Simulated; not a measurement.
Trial structure: Ga2Cl4, start arrangement: two intended bridges, folded.

```xyz
6

Ga    -0.2481    -0.3252    -1.3440
Ga    -0.2481    -0.3252     1.3440
Cl    -0.2481    -0.3252    -3.5840
Cl    -0.2481    -0.3252     3.5840
Cl     1.7634    -0.3252     0.0000
Cl    -0.7711     1.6260     0.0000
```
Charge 0, spin multiplicity 1.

**Question.** What does the optimisation end at, by PBE0-D3(BJ)/def2-TZVP, restricted as run?

**Answer.** After 9 energy evaluations the energy has fallen by 19.0 kcal/mol and the folded, doubly bridged arrangement is kept, with its 6 Ga–Cl bonds (2 Cl with 1 neighbour, 2 Cl with 2 neighbours). Against the start, the Ga1–Ga2 distance shortens (2.69 → 2.30 Å). The end point (C2v): saddle of order 2, 107i, 66i cm⁻¹. The lowest imaginary mode moves mainly Ga1, Ga2, Cl6, Cl5, Cl4. The symmetry of the start probably held the run here.
Displaced along the imaginary mode, the structure relaxes by a further 15.0 kcal/mol and now the atoms rearrange to a network that is three-dimensional, 5 bonds (4 Cl with 1 neighbour, 1 Ga with 2 neighbours, 1 Ga with 4 neighbours). No longer counted as bonds: Ga1–Cl5 (2.44 → 3.67 Å), Ga1–Cl6 (2.44 → 3.67 Å). The end point (C3v): very flat minimum (lowest mode 19 cm⁻¹; its symmetry is not resolved).

Final geometry:
```xyz
6

Ga    -0.4022    -0.5239    -1.4244
Ga     0.2744     0.3574     0.9957
Cl    -0.9449    -1.2307    -3.3674
Cl    -0.8163    -1.0632     2.1786
Cl     2.4017     0.1115     0.8505
Cl    -0.5126     2.3490     0.8505
```

Another start of this set ends 5.66 kcal/mol lower at this level ([Cl][Ga]([Cl])[Ga]([Cl])[Cl]; D2d). Bonds are judged by distance (1.2 times the sum of covalent radii, 1.32 for bridging hydrogen, 1.5 where pieces are held stiffly; atoms across a flat four-ring of two O, N, S or halogen bridges, and doubly bridged s-block atoms, are not joined).
